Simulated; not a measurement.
Values are calculated unless marked as measured or tabulated.
Exchange energies: the exact (Fock) value of the Kohn-Sham orbitals and density-functional approximations, as 100 (|E| - |E exact|)/|E exact|, negative where the magnitude is too small. Species: Hs2+ [Rn] 5f14 6d5 7s1; Po4+ [Hg]; No2+ [Rn] 5f14. Level of theory: non-relativistic Kohn-Sham, exchange-only PBE, spin-polarised, spherical densities, point nucleus (a radial shooting solver on a logarithmic mesh with Libxc functionals). Every spin shell is full or empty, so the densities are truly spherical. Functionals are evaluated on that one density, not self-consistently.

functional           Hs2+      Po4+      No2+
exact (hartree)  -560.935  -372.001  -511.437
LDA                 -3.33     -3.75     -3.36
B88                 +0.04     +0.04     +0.09
revPBE              -0.28     -0.28     -0.22
RPBE                -0.25     -0.24     -0.20
PW91                +0.02     +0.02     +0.07
AM05                -3.18     -3.55     -3.20
SOGGA               -1.61     -1.79     -1.59
B86b                -0.04     -0.02     +0.02
EV93                -0.59     -0.53     -0.53
Tao-Mo              -0.83     -0.85     -0.79

Timing: 3 timed runs behind this took 0.31 to 0.39 s of wall time each, on one thread (processor not recorded).
